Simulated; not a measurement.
The numbers below are computed, except where a source is named.
Species: the astatine ion At+. Configuration: [Hg] 6p4. Code: a radial shooting solver on a logarithmic mesh with Libxc functionals. Model: Dirac Kohn-Sham, PBE, spin-unpolarised, spherical densities, point nucleus; open shells are shared between the two j in proportion to 2j + 1; speed of light set to 411.108 atomic units (3 times the physical value, a model run).

Spin-orbit splittings of the eigenvalues, e(l+1/2) - e(l-1/2), with zeta = 2 splitting/(2l+1) and mean radii in bohr:

| shell | occ. | splitting (eV) | zeta (eV) | <r> j=l-1/2 | <r> j=l+1/2 |
|---|---|---|---|---|---|
| 2p | 6 | 226.1 | 150.8 | 0.06195 | 0.06289 |
| 3p | 6 | 50.17 | 33.45 | 0.1758 | 0.1775 |
| 3d | 10 | 13.39 | 5.357 | 0.1543 | 0.1549 |
| 4p | 6 | 12.35 | 8.230 | 0.4035 | 0.4069 |
| 4d | 10 | 2.944 | 1.178 | 0.4082 | 0.4094 |
| 4f | 14 | 0.7644 | 0.2184 | 0.4100 | 0.4106 |
| 5p | 6 | 2.507 | 1.672 | 0.9238 | 0.9322 |
| 5d | 10 | 0.4389 | 0.1756 | 1.104 | 1.108 |
| 6p | 4 | 0.2859 | 0.1906 | 2.510 | 2.538 |

The calculation behind this took 0.18 s of wall time on one thread (processor not recorded).
